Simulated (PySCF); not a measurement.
**Dipole moment and polarisability of PhCHF2**

Species: PhCHF2, C7H6F2.
Numbering: `[F:1][CH:2]([F:3])[c:4]1[cH:5][cH:6][cH:7][cH:8][cH:9]1` (hydrogens: H10 on C2; H11 on C5; H12 on C6; H13 on C7; H14 on C8; H15 on C9)

Cartesian coordinates in Å at the GFN2-xTB level; atoms count from 1:
```xyz
15
C7H6F2 angstrom
F      2.640   -0.737    1.092
C      2.186   -0.040    0.015
F      2.671   -0.695   -1.074
C      0.683    0.012   -0.002
C     -0.037   -1.173   -0.092
C     -1.420   -1.140   -0.096
C     -2.084    0.073   -0.010
C     -1.366    1.254    0.076
C      0.018    1.227    0.079
H      2.656    0.955    0.042
H      0.492   -2.111   -0.159
H     -1.978   -2.061   -0.166
H     -3.163    0.099   -0.009
H     -1.883    2.199    0.140
H      0.580    2.147    0.145
```

Level: B3LYP/def2-SVPD (PySCF), static field, nuclei fixed, core orbitals frozen in the response. The polarisability tensor in these axes (au):

```
x   100.44  -1.30   0.28
y    -1.30  87.53   2.47
z     0.28   2.47  53.42
```

Problem. What are the eigenvalues, a third of the trace, and Δα (Δα² = ½Σ(αi − αj)² over the three pairs)?

Solution. Principal values 53.24, 87.58 and 100.57 au; mean 80.46 au = 11.92 Å³ = 13.27 × 10⁻⁴⁰ C²·m²/J; Δα = 42.36 au (53 % of the mean).

Problem. What is the dipole moment, and where does it point?

Solution. (-2.10, 1.47, 0.00) D, 2.56 D in size, pointing from the negative to the positive side. Measured along this direction, the outermost atoms are F1 and F3 at the negative end and H14 at the positive end.

Problem. In TDDFT the mean static polarisability is Σ f/ω² over all singlet excitations (ω in hartree). How much of it do the 8 lowest give? Their energies (eV) and oscillator strengths: 5.41, 0.0028; 6.06, 0.0244; 7.03, 0.4648; 7.04, 0.6478; 7.06, 0.0650; 7.15, 0.0037; 7.22, 0.0014; 7.51, 0.0022.

Solution. They add up to 18.27 au, 22.7 % of the 80.46 au; the largest single term is 9.68 au, from the state at 7.04 eV. Terms in order: 0.07, 0.49, 6.96, 9.68, 0.97, 0.05, 0.02, 0.03 au. Higher excitations give the rest. The strengths listed sum to 1.212.

Problem. Estimate the molar refractivity from the static electronic polarisability.

Solution. Lorentz–Lorenz: R = (4π/3)N_A α = 2.5225 cm³/(mol·Å³) × 11.92 Å³ = 30.1 cm³/mol, in the limit of long wavelengths.

Problem. Give the eigenvalues of the traceless quadrupole moment Θ = ½Σq(3rr − r²1), origin at the centre of nuclear charge.

Solution. -8.38, -2.12, 10.50 D·Å. The values depend on the origin, since the dipole doesn't vanish. The electronic extent ⟨r²⟩ about the same centre is 1184 bohr², a root-mean-square distance of 2.24 Å for the 66 electrons.

Problem. Refractivity n − 1 of an ideal gas of it at 273.15 K and 1 atm, from the electronic α?

Solution. N = p/kT = 2.6868 × 10¹⁹ cm⁻³, so n − 1 = 2π × N × 11.92 × 10⁻²⁴ cm³ = 2013 × 10⁻⁶ at long wavelengths.

Problem. Find the Langevin capture rate constant for NH4+ (18.034 u) meeting this molecule (128.044 u), k = 2.342 × 10⁻⁹ cm³/s × √(α in Å³ / reduced mass in u).

Solution. The reduced mass is 15.81 u, so k = 2.03 × 10⁻⁹ cm³/s. The formula leaves out the permanent dipole, which adds to the capture rate.

One conformer (not necessarily the lowest) at the GFN2-xTB geometry, without solvent, vibrations or thermal averaging.

The TDDFT B3LYP/def2-SVPD run behind this (15 atoms in its input) needed 32 s of wall time on one thread (processor not recorded).
